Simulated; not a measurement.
Geometry optimisation, DFT r2SCAN-D3(BJ), scalar-relativistic, plane waves, PAW.

Input file:

```yaml
crystal:
  lattice:
    - [5.048742, 0.0, 0.0]
    - [0.0, 5.048742, 0.0]
    - [0.0, 0.0, 18.800934]
  atoms:
    - { symbol: H, position: [0.42778688, 0.0, 0.05318885] }
    - { symbol: H, position: [0.07221316, 0.0, 0.05318885] }
    - { symbol: H, position: [0.92778692, 0.0, 0.05318885] }
    - { symbol: H, position: [0.5722132, 0.0, 0.05318885] }
    - { symbol: H, position: [0.42778688, 0.50000004, 0.05318885] }
    - { symbol: H, position: [0.07221316, 0.50000004, 0.05318885] }
    - { symbol: H, position: [0.92778692, 0.50000004, 0.05318885] }
    - { symbol: H, position: [0.5722132, 0.50000004, 0.05318885] }
    - { symbol: C, position: [0.25000002, 0.0, 0.08694781] }
    - { symbol: C, position: [0.75000006, 0.0, 0.08694781] }
    - { symbol: C, position: [0.25000002, 0.50000004, 0.08694781] }
    - { symbol: C, position: [0.75000006, 0.50000004, 0.08694781] }
    - { symbol: C, position: [0.25000002, 0.25000002, 0.13441885] }
    - { symbol: C, position: [0.75000006, 0.25000002, 0.13441885] }
    - { symbol: C, position: [0.25000002, 0.75000006, 0.13441885] }
    - { symbol: C, position: [0.75000006, 0.75000006, 0.13441885] }
    - { symbol: C, position: [0.0, 0.25000002, 0.1818899] }
    - { symbol: C, position: [0.50000004, 0.25000002, 0.1818899] }
    - { symbol: C, position: [0.0, 0.75000006, 0.1818899] }
    - { symbol: C, position: [0.50000004, 0.75000006, 0.1818899] }
    - { symbol: C, position: [0.0, 0.0, 0.22936095] }
    - { symbol: C, position: [0.50000004, 0.0, 0.22936095] }
    - { symbol: C, position: [0.0, 0.50000004, 0.22936095] }
    - { symbol: C, position: [0.50000004, 0.50000004, 0.22936095] }
    - { symbol: C, position: [0.25000002, 0.0969069, 0.27151311] }
    - { symbol: C, position: [0.75000006, 0.0969069, 0.27151311] }
    - { symbol: C, position: [0.25000002, 0.40309314, 0.27151311] }
    - { symbol: C, position: [0.75000006, 0.40309314, 0.27151311] }
    - { symbol: Cl, position: [0.75000006, -0.02818894, 0.36173386] }
    - { symbol: Cl, position: [0.25000002, 0.52818898, 0.36173386] }
    - { symbol: Cl, position: [0.75000006, 0.52818898, 0.36173386] }
    - { symbol: W, position: [1.09708047, 0.66578475, 0.5670428], spin: 1.0 }
    - { symbol: F, position: [1.09708047, 0.66578475, 0.46970722] }
    - { symbol: F, position: [1.37276423, 0.90111527, 0.5670428] }
    - { symbol: F, position: [0.86174995, 0.9414685, 0.5670428] }
    - { symbol: F, position: [0.82139672, 0.43045423, 0.5670428] }
    - { symbol: F, position: [1.33241099, 0.39010099, 0.5670428] }
    - { symbol: F, position: [1.09708047, 0.66578475, 0.66437839] }
magnetization:
  spin_polarized: true
basis:
  ecutwfc: 500.0
kpoints:
  mp_grid: { grid: [2, 2, 1] }
hamiltonian:
  xc: r2scan
  dispersion: d3bj
  pseudopotentials: { kind: paw, paw: { folder: soft_1 } }
scf:
  occupations: { method: gaussian, width: 0.02 }
  lower_state_search: "off"
relax:
  f_tol: 0.03
  max_steps: 60
  adjacent_minimum: "off"
  constraints: [{ sites: [0, 1, 2, 3, 4, 5, 6, 7, 8, 9, 10, 11, 12, 13, 14, 15] }]
```

Launched with:

```bash
$ dft run input.yaml --threads 4 --pin off --max-ram 10240MiB --backend cpu --events-out ev --progress --plain --runs-dir out
```

Problem. Where does it end, and by what steps?

Solution. The calculation hadn't finished when its time ran out. Limits of this set-up: coarse k mesh, slab without dipole correction. After 7 steps the energy has fallen by 3.356 eV; F35 moved furthest, 1.05 Å.

```tsv
step	energy less start (eV)	largest force component (eV/Å)	accepted
0	0.0000	6.563	yes
1	-2.2402	1.588	yes
2	-2.5572	0.970	yes
3	-2.7403	0.265	yes
4	-2.8322	0.367	yes
5	-2.9603	0.510	yes
6	-3.1078	0.756	yes
7	-3.3559	0.869	yes
```

```xyz
38
Lattice="5.0487 0.0000 0.0000 0.0000 5.0487 0.0000 0.0000 0.0000 18.8009" Properties=species:S:1:pos:R:3
H 2.160 0.000 1.000
H 0.365 0.000 1.000
H 4.684 0.000 1.000
H 2.889 0.000 1.000
H 2.160 2.524 1.000
H 0.365 2.524 1.000
H 4.684 2.524 1.000
H 2.889 2.524 1.000
C 1.262 0.000 1.635
C 3.787 0.000 1.635
C 1.262 2.524 1.635
C 3.787 2.524 1.635
C 1.262 1.262 2.527
C 3.787 1.262 2.527
C 1.262 3.787 2.527
C 3.787 3.787 2.527
C -0.002 1.262 3.350
C 2.525 1.262 3.350
C 0.000 3.791 3.488
C 2.524 3.791 3.487
C -0.007 0.084 4.368
C 2.529 0.085 4.365
C 0.008 2.454 4.282
C 2.516 2.455 4.282
C 1.261 0.483 5.056
C 3.783 0.557 5.204
C 1.263 2.056 5.130
C 3.786 2.146 5.040
Cl 3.770 0.499 7.024
Cl 1.262 2.500 6.852
Cl 3.790 3.147 6.401
W 5.488 3.430 10.994
F 5.109 3.927 9.224
F 7.069 4.354 10.892
F 4.650 4.972 11.644
F 3.896 2.520 11.075
F 6.321 1.898 10.334
F 5.869 2.921 12.758
```

Run time: 17 min on 4 threads of Arm Neoverse V2, on a shared host, peak memory 3 GiB.
